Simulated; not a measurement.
Compare A (`[SiH3]B1C[SiH]1[SiH3]`) with its isomer B (`[SiH3][SiH2]B1C[SiH2]1`).

Isolated molecules relaxed with PBE0-D4/def2-TZVP; ΔE leaves out vibrations. CCSD(T)/CBS adds triple-zeta CCSD(T) − MP2 to the extrapolated MP2 energy (def2 sets, frozen cores). Functionals use def2-TZVPP. B3LYP here is the variant with VWN-RPA as its local correlation; programs differ in this. Each species was taken in one conformer, which may not be the lowest.

Which is lower in electronic energy at CCSD(T)/CBS, and by how much? (Best estimate.)

The calculation gave: A, by 1.1 kcal/mol.

Give E(B) − E(A) in kcal/mol with PBE0-D4, MP2/def2-TZVPP, CCSD/def2-TZVPP, HF/def2-TZVPP, CCSD(T)/def2-TZVPP, B3LYP, ωB97M-V. (Estimate.)

The program gave: PBE0-D4 0.7, MP2/def2-TZVPP 1.1, CCSD/def2-TZVPP 0.9, HF/def2-TZVPP 1.2, CCSD(T)/def2-TZVPP 1.1, B3LYP 0.8, ωB97M-V 0.8. None reverses the order clearly.

Largest T1 diagnostic: 0.015.

Wall-clock times of runs on species here (14 atoms): PBE0-D4/def2-TZVPP single point (2 runs), 4.1 to 7.5 s each; CCSD(T)/def2-TZVPP single point (2 runs), 13 to 19 min each. They ran on 4 threads of Arm Neoverse V1 or Arm Neoverse V2. The hosts were shared, and the program was a development build.
